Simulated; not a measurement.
Ideal-gas functions of AlBFH₃Si (`F[B]1[AlH][SiH2]1`) at 800 K and 1 bar, from a frequency run at PBE0-D4/def2-TZVP.

Molar mass 87.9 g/mol, point group C1 (symmetry number 1), electronic degeneracy 1, moments of inertia 92.739, 134.644, 225.676 u Å². Harmonic wavenumbers (cm⁻¹, unscaled): 231, 278, 280, 395, 417, 447, 454, 531, 624, 666, 1269, 1366, 1835, 1914, 2142.

Use S(trans) = R[1.5 ln M + 2.5 ln T − 1.1517]; rotational temperatures θ = 24.2544 K / I; S(rot) = R[ln(√π/σ · √(T³/θAθBθC)) + 1.5]; for each mode x = 1.438777 ν̃/T, S = R[x/(eˣ − 1) − ln(1 − e⁻ˣ)] and H = RT x/(eˣ − 1); 1 cm⁻¹ = 0.0119627 kJ/mol; R = 8.31446 J/(mol·K).

**Question.** By hand: the entropy, in J/(mol·K).

**Answer.** Translation 185.2. Rotation: θ = 0.2615, 0.1801, 0.1075 K, giving 122.6. Vibration, mode by mode: 15.68, 14.16, 14.11, 11.33, 10.90, 10.35, 10.23, 9.01, 7.78, 7.29, 3.05, 2.66, 1.36, 1.22, 0.87, in all 120.0. Electronic 0.0. Sum 427.8 J/(mol·K).

**Question.** By hand: H − E and G − E in kJ/mol, counted from the electronic energy.

**Answer.** Zero-point energy ½ × 12849 × 0.0119627 = 76.9; thermal vibration 49.7; translation, rotation and pV give 4 RT = 26.6. H − E = 153.2 kJ/mol, and G − E = 153.2 − 800 × 427.8/1000 = -189.0 kJ/mol.

Vibration gives 28 % of the entropy. The sum counts one conformer and one mirror image; others add a mixing term.

Wall times of runs on this molecule (7 atoms): PBE0-D4/def2-TZVP relaxation, 32 s; PBE0-D4/def2-TZVP vibrational analysis, 84 s. They ran on 2 threads of Arm Neoverse V1. The hosts were shared with other jobs. The program was a development build.
